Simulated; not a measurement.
Reactions of C$_{4}$H$_{9}$Br, SMILES `CCCCBr`.

Computed with an electronic-structure code on PBE0-D4/def2-TZVP structures; ΔE is electronic, products minus reactants. CCSD(T)/CBS is the MP2 limit (def2-TZVPP, def2-QZVPP) plus CCSD(T) − MP2 in def2-TZVPP, frozen cores. This one scheme is used for every species. DFT in def2-TZVPP. def2 core potentials past Kr. For Br, Ge, I, Se outer-core shells are correlated without core-valence functions, which leaves a few kJ/mol of doubt a bond. Scalar relativity is left out up to krypton. Each species was taken in one conformer, which may not be the lowest.

```tsv
reaction	PBE-D4 (kJ/mol)	ωB97X-V (kJ/mol)
`CCCCBr` + GeH₄ → `[GeH3][CH2]CBr` + ethane	-22	-17
`CCCCBr` + `CCS` → `CCCCCS` + `CBr`	10	8
`CCCCBr` + `OC(O)[SeH]` → `COC(O)[SeH]` + `CCCBr`	42	36
`CCCCBr` + `[CH3][ZnH]` → `C[CH2][Zn][CH3]` + `CCBr`	-11	-3
`CCCCBr` + `C=CC(=O)O` → `C=CC(=O)OCCCC` + HBr	25	19
`CCCCBr` + HCl → `CCCCl` + `CBr`	20	21
`CCCCBr` + `CC(C)N` → `CCCCNC(C)C` + HBr	24	22
`CCCCBr` → `CCC(C)Br`	-11	-10
`CCCCBr` + HBr → `BrCCBr` + ethane	8	14
`CCCCBr` + HI → `BrCI` + propane	23	32
```

Question: Give the CCSD(T)/CBS values in the same order. (Estimate.)

Answer: Computed: -22, 10, 41, -8, 25, 27, 27, -12, 13, 27 kJ/mol.

Largest T1 diagnostic: 0.015, for `C=CC(=O)O`.

Wall-clock times of runs on species here: PBE0-D4/def2-TZVP vibrational analysis (19 runs), 1.5 s to 3.3 min each. They ran on 2 to 4 threads of various AMD EPYC, Arm Neoverse and Intel Xeon processors (where recorded), plus one NVIDIA H100 GPU for 3 of the runs. Some shared hosts and GPUs; development build.
